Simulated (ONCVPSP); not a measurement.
# Building the ONCV potential for Nd (PBE, scalar-relativistic).

| Quantity | Value |
| --- | --- |
| Element | Nd (Z = 60) |
| Generator | ONCVPSP 4.0.1 |
| Type | optimised norm-conserving Vanderbilt (ONCV) |
| Functional | PBE |
| Relativity | scalar-relativistic |
| Frozen core | [Xe] |
| Valence charge | 6 |
| Reference configuration | 4f4 6s1.75 (charge +0.25) |
| Partial waves | 6s: rc 3.10 bohr, ncon 3, nbas 7, qcut 2.7 1/bohr, 2 projectors, debl 3.4 Ha; p scattering state at 0.06 Ha: rc 3.05 bohr, ncon 4, nbas 8, qcut 2.7 1/bohr, 2 projectors, debl 1.9 Ha; d scattering state at 0.11 Ha: rc 3.40 bohr, ncon 4, nbas 7, qcut 3.2 1/bohr, 2 projectors, debl 2.7 Ha; 4f: rc 1.30 bohr, ncon 3, nbas 8, qcut 10.8 1/bohr, 2 projectors, debl 0.4 Ha |
| Local potential | polynomial inside 1.20 bohr (lpopt 2, dvloc0 2 Ha) |
| Core correction | Teter function, fcfact 5.75, rcfact 1.25 |

Problem. Does this generation succeed?

Solution. No. ONCVPSP 4.0.1 stopped with "ERROR pspot: first pseudo wave function has node, program will stop": the optimised pseudo-wave of the first projector has a node, so the radial equation cannot be inverted for a potential. It happened in the s channel.

The ONCVPSP run behind this lasted 0.49 s of wall time on one thread (processor not recorded).
